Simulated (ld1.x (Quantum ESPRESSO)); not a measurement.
# Plane-wave convergence, TM semilocal potential for titanium

titanium, norm-conserving Troullier–Martins (semilocal form), made with ld1.x (Quantum ESPRESSO) 7.5 (PBEsol, scalar-relativistic). Core [Ar], reference 3d2 4s0 4p0 (charge +2). Waves: 4p (bound, empty): rc 2.90 bohr; 3d (bound): rc 2.25 bohr; 4s (bound, empty): rc 2.35 bohr. Local part: the s channel. Core correction: a·sin(br)/r model core, default radius (core density twice the valence density).

The pseudo-atom Hamiltonian at the reference potential is diagonalised in spherical Bessel functions j_l(qr) that vanish at 20 bohr, with q² up to the cutoff. All-electron valence levels (Ry): 4p -0.8955, 3d -1.4423, 4s -1.2242.

How do the lowest levels (Ry) of each channel move with the cutoff, and are there ghosts?

| cutoff (Ry) | p #1 | d #1 | d #2 | s #1 | Σ f·Δε (mRy) |
| --- | --- | --- | --- | --- | --- |
| 8 | -0.8953 | -0.6955 | -0.3258 | -1.2193 | 1493.5 |
| 12 | -0.8954 | -0.7874 | -0.3598 | -1.2224 | 1309.8 |
| 18 | -0.8955 | -1.0335 | -0.4219 | -1.2238 | 817.5 |
| 25 | -0.8955 | -1.2541 | -0.4540 | -1.2239 | 376.4 |
| 30 | -0.8955 | -1.3611 | -0.4659 | -1.2241 | 162.5 |
| 40 | -0.8955 | -1.4353 | -0.4739 | -1.2241 | 14.0 |
| 50 | -0.8955 | -1.4419 | -0.4748 | -1.2241 | 0.8 |
| 60 | -0.8955 | -1.4421 | -0.4748 | -1.2241 | 0.3 |
| 400 | -0.8955 | -1.4423 | -0.4748 | -1.2242 | 0.0 |

Result: no extra level below or beside the all-electron valence levels (p, d, s tested); the semilocal form is local in each channel, so this says nothing of the separable form that plane-wave codes build from it; 10 mRy is reached at 45 Ry and 1 mRy at 50 Ry.

The calculation behind this needed 1.1 s (wall time) on one thread (processor not recorded).
